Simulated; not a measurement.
Reactions of AlH8NOSi2, SMILES `[AlH2][NH][SiH2]O[SiH3]`.

Program: an electronic-structure code. Geometries: PBE0-D4/def2-TZVP. ΔE: electronic, gas phase. CBS: MP2 limit from def2 TZ/QZ plus the TZ coupled-cluster correction, frozen cores. This one scheme is used for every species. Functionals use def2-TZVPP. For Br, Ge, Se outer-core shells are correlated without core-valence functions, which leaves a few kJ/mol of doubt a bond. Scalar relativity is left out up to krypton. Each species was taken in one conformer, which may not be the lowest.

```
                                                                                            reaction  B2PLYP (kJ/mol)  CCSD(T)/CBS(def2) (kJ/mol)
                     `[AlH2][NH][SiH2]O[SiH3]` + `N[SiH2]S` → `N[SiH2]S[SiH3]` + `O[SiH2][NH][AlH2]`               47                          41
            `[AlH2][NH][SiH2]O[SiH3]` + `[OH][GeH2][F]` → `[F][GeH2][O][SiH3]` + `O[SiH2][NH][AlH2]`                7                           6
                          `[AlH2][NH][SiH2]O[SiH3]` + `C[SeH]` → `C[Se][SiH3]` + `O[SiH2][NH][AlH2]`               50                          44
`[AlH2][NH][SiH2]O[SiH3]` + `[OH][GeH]([OH])[OH]` → `[OH][GeH]([OH])[O][SiH3]` + `O[SiH2][NH][AlH2]`                5                           5
                           `[AlH2][NH][SiH2]O[SiH3]` + `C=CF` → `F/C=[CH]/[AlH2]` + `N[SiH2]O[SiH3]`               82                          84
     `[AlH2][NH][SiH2]O[SiH3]` + `C[SiH]([SiH3])CF` → `FC[SiH2]O[SiH3]` + `C[SiH]([SiH3])[NH][AlH2]`               18                          18
                             `[AlH2][NH][SiH2]O[SiH3]` + GeH₄ → `[AlH2][NH][SiH2][GeH3]` + `O[SiH3]`              118                         114
                                   `[AlH2][NH][SiH2]O[SiH3]` + H–F → `F[SiH2][NH][AlH2]` + `O[SiH3]`              -33                         -25
                                 `[AlH2][NH][SiH2]O[SiH3]` + HBr → `[SiH3]O[SiH2]Br` + `[NH2][AlH2]`              -31                         -32
                                  `[AlH2][NH][SiH2]O[SiH3]` + HBr → `[AlH2][NH][SiH2]Br` + `O[SiH3]`               20                          18
```

Largest T1 diagnostic: 0.012, for `F/C=[CH]/[AlH2]`.

Wall-clock times of runs on species here (2 to 15 atoms): PBE0-D4/def2-TZVPP single point (25 runs), 0.15 to 7 s each on 2 to 4 threads, plus one NVIDIA H100 GPU for one of the runs; PBE0-D4/def2-TZVP vibrational analysis (20 runs), 1.2 s to 4 min each on 2 to 4 threads, plus one NVIDIA H100 GPU for one of the runs. They ran on various AMD EPYC, Arm Neoverse and Intel Xeon processors (where recorded). Some hosts and some GPUs were shared with other jobs. The program was a development build.
